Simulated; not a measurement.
Results of a calculation; reference values are marked as such.
Task: These are the eigenvalues of the occupied orbitals of an atom or ion with whole-number occupations (eV). Code: a radial shooting solver on a logarithmic mesh with Libxc functionals. Model: scalar-relativistic Kohn-Sham, r2SCAN, spin-unpolarised, spherical densities, finite nucleus; meta-GGA in the generalised Kohn-Sham scheme; Fermi nuclear charge, rms radius of each element as measured or else 0.836 A^(1/3) + 0.57 fm.

| orbital | eigenvalue |
|---|---|
| 1s | -207085.9 |
| 2s | -42815.99 |
| 2p | -31511.09 |
| 3s | -11602.66 |
| 3p | -8593.274 |
| 3d | -6866.012 |
| 4s | -3397.327 |
| 4p | -2423.291 |
| 4d | -1764.271 |
| 4f | -1167.773 |
| 5s | -931.6024 |
| 5p | -606.1371 |
| 5d | -361.4504 |
| 6s | -197.4552 |
| 5f | -137.7451 |
| 6p | -102.3226 |
| 6d | -32.0417 |
| 7s | -24.0612 |
| 7p | -6.3484 |

Which element is it, and in what charge state? The configuration may be excited.

Result: Z = 115, moscovium, charge 0: Mc in [Rn] 5f12 6d10 7s2 7p5. The list shows which subshells hold electrons but not how many an open one holds; the 1s level, -7610.3 hartree, gives Z - s = 123.4 by -(Z - s)^2/2, which with screening and relativity narrows Z to a few neighbours, and the depths of the outer levels then fix element, charge and occupations together.

Time and hardware: the run behind this took 0.16 s of wall time on one thread (processor not recorded).
